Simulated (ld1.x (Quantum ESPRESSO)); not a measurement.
# PBE PAW dataset for tin, fully relativistic all-electron reference.

```
Element                 : Sn
Generator               : ld1.x (Quantum ESPRESSO) 7.5
Type                    : PAW
Functional              : PBE
Relativity              : fully relativistic
Frozen core             : [Ar] 3d10
Valence charge          : 22
Reference configuration : 4s2 4p6 4d10 5s2 5p2
Partial waves           : 4s (bound): rcut 1.05, rcutus 1.15 bohr; 5s (bound): rcut 1.05, rcutus 1.15 bohr; 4p (bound): rcut 1.25, rcutus 1.60 bohr; 5p (bound): rcut 1.25, rcutus 1.60 bohr; 4d (bound): rcut 1.40, rcutus 1.50 bohr; 4d channel at -1.4 Ry: rcut 1.40, rcutus 1.50 bohr
Local potential         : all-electron potential smoothed inside 1.00 bohr (lloc = -2)
Core correction         : Bessel-smoothed model core, default radius (core density twice the valence density)
Augmentation charge     : BESSEL, radius 0.90 bohr
```

Open shells are filled in proportion to 2j + 1 (rel_dist='average').

Task: Tests: 4s2 4p6 4d10 5s2 5p1; 4s2 4p6 4d10 5s2 5p0; 4s2 4p6 4d10 5s1 5p0; 4s2 4p6 4d9 5s2 5p3; 4s2 4p6 4d10 5s1 5p2; 4s2 4p6 4d10 5s1 5p3; 4s2 4p6 4d9 5s2 5p2. Which has the largest error in its energy relative to the reference configuration, and how large is it?

Result: 4s2 4p6 4d9 5s2 5p3, with +65 meV (all-electron minus pseudo) on +24.43 eV.

The ghost test of this file was not conclusive.

The run behind this took 3.7 s (wall time) on one thread (processor not recorded).
